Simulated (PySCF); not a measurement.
SMILES C#CC1=CC=C[CH+]C=C1, [C$_{9}$H$_{7}$]+, charge +1

Molfile (atoms numbered from 1):
```
C9H7
     RDKit          3D

 16 16  0  0  0  0  0  0  0  0999 V2000
    3.6802    0.0899    0.0484 C   0  0  0  0  0  0  0  0  0  0  0  0
    2.4669    0.0519    0.0320 C   0  0  0  0  0  0  0  0  0  0  0  0
    1.0490    0.0073    0.0135 C   0  0  0  0  0  0  0  0  0  0  0  0
    0.4563   -1.1859   -0.4615 C   0  0  0  0  0  0  0  0  0  0  0  0
   -0.8877   -1.5088   -0.5906 C   0  0  0  0  0  0  0  0  0  0  0  0
   -2.0211   -0.7421   -0.2852 C   0  0  0  0  0  0  0  0  0  0  0  0
   -2.0716    0.5480    0.2285 C   0  0  0  0  0  0  0  0  0  0  0  0
   -1.0010    1.3893    0.5629 C   0  0  0  0  0  0  0  0  0  0  0  0
    0.3646    1.1577    0.4705 C   0  0  0  0  0  0  0  0  0  0  0  0
    4.7583    0.1236    0.0631 H   0  0  0  0  0  0  0  0  0  0  0  0
    1.1647   -1.9602   -0.7694 H   0  0  0  0  0  0  0  0  0  0  0  0
   -1.0888   -2.5081   -0.9887 H   0  0  0  0  0  0  0  0  0  0  0  0
   -2.9853   -1.2223   -0.4765 H   0  0  0  0  0  0  0  0  0  0  0  0
   -3.0708    0.9618    0.3936 H   0  0  0  0  0  0  0  0  0  0  0  0
   -1.2796    2.3726    0.9541 H   0  0  0  0  0  0  0  0  0  0  0  0
    1.0107    1.9778    0.7964 H   0  0  0  0  0  0  0  0  0  0  0  0
  1  2  3  0
  2  3  1  0
  3  4  2  0
  4  5  1  0
  5  6  2  0
  6  7  1  0
  7  8  1  0
  8  9  2  0
  9  3  1  0
  1 10  1  0
  4 11  1  0
  5 12  1  0
  6 13  1  0
  7 14  1  0
  8 15  1  0
  9 16  1  0
M  CHG  1   7   1
M  END
```

The calculation used quadratic response CAM-B3LYP/aug-cc-pVDZ first hyperpolarisability, Taylor convention, gas phase in PySCF 2.14.0. Geometry: PBE0-D3(BJ)/def2-SVP.

Give the tensor of the static β(0;0,0) in the axes of these coordinates.

In au, Taylor convention; rows are the first index (the induced dipole):
|  | xx | yy | zz | xy | xz | yz |
| --- | --- | --- | --- | --- | --- | --- |
| x | +922.5 | -8.1 | -4.9 | +30.7 | +12.7 | -1.5 |
| y | +30.7 | -0.9 | -0.2 | -8.1 | -1.5 | -0.2 |
| z | +12.7 | -0.2 | -0.2 | -1.5 | -4.9 | -0.2 |

Norm of βᵢ = ⅓ Σⱼ (βᵢⱼⱼ + βⱼᵢⱼ + βⱼⱼᵢ): 910.1 au, hyper-Rayleigh value 380.1 au.

The PySCF run behind this (16 atoms in its input) took 68 s of wall time on one thread of Intel Xeon Platinum 8375C, with a peak memory of 1.1 GiB. The host was shared with other jobs, which can slow a run.
